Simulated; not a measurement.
Geometry (Å), basis def2-TZVPD:
```xyz
2

Al     0.00000     0.00000    -0.12228
H      0.00000     0.00000     1.58963
```

Output of a run of the program:

```
WARN dft: RAYON_NUM_THREADS=1 ignored (pool sized by the plan → 1); use --threads N
Functional definition: B3LYP
integrals: 0.01 GiB planned
331 factors; their error is unknown
mean field: 0.12 GiB planned
mean field evaluation 1: about -6612.2720 eV, gradient 5.7e0 eV
mean field evaluation 2: about -6612.4510 eV, gradient 4.1e0 eV
mean field evaluation 4: about -6612.5286 eV, gradient 1.1e-1 eV
mean field evaluation 8: about -6612.5381 eV, gradient 1.1e-2 eV
mean field evaluation 16: about -6612.5381 eV, gradient 3.3e-5 eV
mean field evaluation 32: about -6612.5381 eV, gradient 3.3e-5 eV
mean field -6612.53811808 eV, -243.0062937002 hartree, gradient 3.3e-5 eV, S^2 0.756657; 3 other end points of the search recorded, 0 dependent functions left out
the calculation of the forces begins
reference -6612.53829606 eV, -243.0063002409 hartree; 8, 7 occupied and 44, 45 virtual orbitals, 331 factors
Total energy: -6612.53829606 eV, -243.0063002409 hartree
Atom 0 at    -0.000000    -0.000000    -0.122279 Å, force    -0.000000    -0.000000     0.051188 eV/Å
Atom 1 at     0.000000     0.000000     1.589627 Å, force     0.000000     0.000000    -0.051188 eV/Å
Dipole moment:    -0.000000     0.000000     0.034491 e Å
```

Q: Write an input that produces this run.

A: One answer among several that fit: 
Input:
```yaml
crystal:
  periodic: [false, false, false]
  atoms:
    - {symbol: Al, position_ang: [-0.00000000, -0.00000000, -0.12227900]}
    - {symbol: H, position_ang: [0.00000000, 0.00000000, 1.58962694]}
basis:
  gaussian:
    orbitals: def2-TZVPD
hamiltonian:
  xc: {name: B3LYP}
total_charge: -1
magnetization: {spin_polarized: true, initial_magnetization: 1}
output: {forces: true}
```
